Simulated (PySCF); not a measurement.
Species: [RuCp(CO)2(NH3)]+, C₇H₈NO₂Ru (charge +1 and singlet state).
Structure used (PBE0-D3(BJ)/def2-SVP), in Å, numbered top down from 1:
```xyz
19
C7H8NO2Ru angstrom
Ru     0.060    0.209   -0.402
C      0.813    1.101    1.465
C      1.348   -0.229    1.380
C      0.270   -1.142    1.377
C     -0.954   -0.392    1.497
C     -0.608    0.981    1.580
H      1.387    2.025    1.525
H      2.405   -0.488    1.312
H      0.355   -2.228    1.329
H     -1.960   -0.803    1.576
H     -1.308    1.810    1.690
C      1.559    0.423   -1.530
O      2.503    0.580   -2.145
C     -0.845    1.598   -1.300
O     -1.383    2.478   -1.783
N     -0.807   -1.279   -1.699
H     -1.780   -1.469   -1.458
H     -0.310   -2.169   -1.644
H     -0.805   -1.013   -2.686
```

The calculation used PBE0-D3(BJ)/def2-SVP geometry optimisation, gas phase, def2 core potentials past Kr (PySCF).

Masses are those of the commonest isotopes; rigid-rotor values at the optimised geometry. The values belong to one conformer.

**Question.** What are A, B and C (MHz)?

**Answer.** Ia = 421.60, Ib = 549.27, Ic = 633.92 u·Å²; 505379 MHz·u·Å²/I gives A = 1199, B = 920.1, C = 797.2 MHz.

**Question.** Classify the top.

**Answer.** An asymmetric top: κ = (2 × 920.1 − 1199 − 797.2)/(1199 − 797.2) = -0.39.

**Question.** What does the inertial defect say?

**Answer.** Not planar: Δ = Ic − Ia − Ib = -336.95 u·Å². For a rigid frame Δ = −2 Σ m c², so Σ m c² = 168.47 u·Å² lies off the ab plane: 32.76 from hydrogen and 135.71 from heavier atoms. The atom farthest from that plane is 2.71 Å away.

**Question.** Give the other two planar moments, Paa and Pbb, and the rms extents of the mass along the axes.

**Answer.** Paa = Σ m a² = (Ib + Ic − Ia)/2 = 380.79 and Pbb = Σ m b² = (Ia + Ic − Ib)/2 = 253.13 u·Å². With the mass M = 239.96 u, the rms extents √(P/M) along a, b and c are 1.26, 1.03, 0.84 Å.

**Question.** List the rotational levels J(Ka,Kc) to J = 5 (cm⁻¹).

**Answer.** Above 0(0,0):
J = 1: 1(0,1) 0.0573, 1(1,1) 0.0666, 1(1,0) 0.0707
J = 2: 2(0,2) 0.1708, 2(1,2) 0.1770, 2(1,1) 0.1893, 2(2,1) 0.2172, 2(2,0) 0.2183
J = 3: 3(0,3) 0.3387, 3(1,3) 0.3421, 3(1,2) 0.3665, 3(2,2) 0.3891, 3(2,1) 0.3941, 3(3,1) 0.4464, 3(3,0) 0.4466
J = 4: 4(0,4) 0.5598, 4(1,4) 0.5614, 4(1,3) 0.6011, 4(2,3) 0.6173, 4(2,2) 0.6304, 4(3,2) 0.6772, 4(3,1) 0.6785, 4(4,1) 0.7552, 4(4,0) 0.7552
J = 5: 5(0,5) 0.8336, 5(1,5) 0.8343, 5(1,4) 0.8912, 5(2,4) 0.9014, 5(2,3) 0.9268, 5(3,3) 0.9659, 5(3,2) 0.9704, 5(4,2) 1.0440, 5(4,1) 1.0442, 5(5,1) 1.1439, 5(5,0) 1.1439
Those of J = 1 are B + C, A + C and A + B.

**Question.** Which types of transition are allowed, and where do some lines up to J = 2 fall?

**Answer.** The dipole components (about the centre of mass, as the species is charged) are |μa| = 1.68 D, |μb| = 0.06 D, |μc| = 4.47 D. The squared components, which scale the intensities, stand as 0.14 : 0.00 : 1.00 (a : b : c). Some lines, for components of 0.1 D or more:

```json
{"type": "a", "branch": "Q", "J(Ka,Kc)": "2(1,1) ← 2(1,2)", "MHz": "369", "lower level (cm⁻¹)": "0.177"}
{"type": "c", "branch": "Q", "J(Ka,Kc)": "2(2,1) ← 2(1,1)", "MHz": "836", "lower level (cm⁻¹)": "0.189"}
{"type": "a", "branch": "R", "J(Ka,Kc)": "1(0,1) ← 0(0,0)", "MHz": "1717", "lower level (cm⁻¹)": "0.000"}
{"type": "c", "branch": "R", "J(Ka,Kc)": "1(1,0) ← 0(0,0)", "MHz": "2119", "lower level (cm⁻¹)": "0.000"}
{"type": "a", "branch": "R", "J(Ka,Kc)": "2(1,2) ← 1(1,1)", "MHz": "3312", "lower level (cm⁻¹)": "0.067"}
{"type": "a", "branch": "R", "J(Ka,Kc)": "2(0,2) ← 1(0,1)", "MHz": "3402", "lower level (cm⁻¹)": "0.057"}
{"type": "a", "branch": "R", "J(Ka,Kc)": "2(1,1) ← 1(1,0)", "MHz": "3558", "lower level (cm⁻¹)": "0.071"}
{"type": "c", "branch": "R", "J(Ka,Kc)": "2(1,1) ← 1(0,1)", "MHz": "3959", "lower level (cm⁻¹)": "0.057"}
{"type": "c", "branch": "R", "J(Ka,Kc)": "2(2,0) ← 1(1,0)", "MHz": "4426", "lower level (cm⁻¹)": "0.071"}
{"type": "c", "branch": "R", "J(Ka,Kc)": "2(2,1) ← 1(1,1)", "MHz": "4516", "lower level (cm⁻¹)": "0.067"}
```

Not checked by PBE0-D3(BJ)/def2-SVP frequencies. These are rigid-rotor constants of the computed structure; measured ground-state constants (B0) also hold zero-point vibration. A rigid rotor knows nothing of internal rotation, which can split or shift real lines. Quadrupole hyperfine structure (14N) is left out.

Time and hardware: the PBE0-D3(BJ)/def2-SVP geometry optimisation behind this (19 atoms in its input) took 9.8 min of wall time on one thread of Arm Neoverse V1, with a peak memory of 1.1 GiB. The host was shared, so the time is rough.
